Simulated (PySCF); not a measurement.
The same groups moved round the core (propene cyano+silyl). Gas-phase values, no solvent. One relaxed conformer stands for each flexible species; it need not be the lowest. Strings in code marks are SMILES. All members: neutral, multiplicity 1. Level: B3LYP-D3(BJ)/def2-TZVP (PySCF), beside PBE-D3(BJ)/def2-TZVP // B3LYP-D3(BJ)/def2-TZVP (PySCF) at the same geometries. B3LYP has the VWN-RPA correlation part, as in Gaussian. 

| species | HOMO–LUMO gap, PBE (eV) | HOMO–LUMO gap, B3LYP-D3(BJ) (eV) |
|---|---|---|
| `C/C(C#N)=C\[SiH3]` | 4.22 | 5.80 |
| `N#C/C=C\C[SiH3]` (C–C–C–Si torsion 98°) | 4.25 | 5.84 |
| `N#C/C=C/C[SiH3]` (C–C–C–Si torsion 103°) | 4.26 | 5.85 |
| `C/C([SiH3])=C/C#N` | 4.28 | 5.88 |
| `C/C([SiH3])=C\C#N` | 4.29 | withheld |
| `C/C(C#N)=C/[SiH3]` | 4.33 | 5.94 |
| `C=C[C@@H]([SiH3])C#N` (C–C–C–Si torsion 100°) | 5.19 | 6.86 |
| `N#CC/C=C/[SiH3]` (C–C–C–C torsion 125°) | 5.25 | 6.95 |

Problem. Fit y = a + b·x, y being the HOMO–LUMO gap at the first level, to the 7 complete rows by least squares, with x = the PBE value in eV. Give a, b and the rms residual, and predict the withheld value.

Solution. Means of the 7 rows: x̄ = 4.54, ȳ = 6.16 eV. Σ(x − x̄)² = 1.3032 and Σ(x − x̄)(y − ȳ) = 1.4297, so b = 1.097 and a = ȳ − b·x̄ = 1.180 eV. The rms residual is 0.009 eV. At x = 4.29 the line gives 5.89 eV. The run for `C/C([SiH3])=C\C#N` gave 5.89 eV, so the line is off by 0.00 eV, within twice the rms residual.

Codes: PySCF.
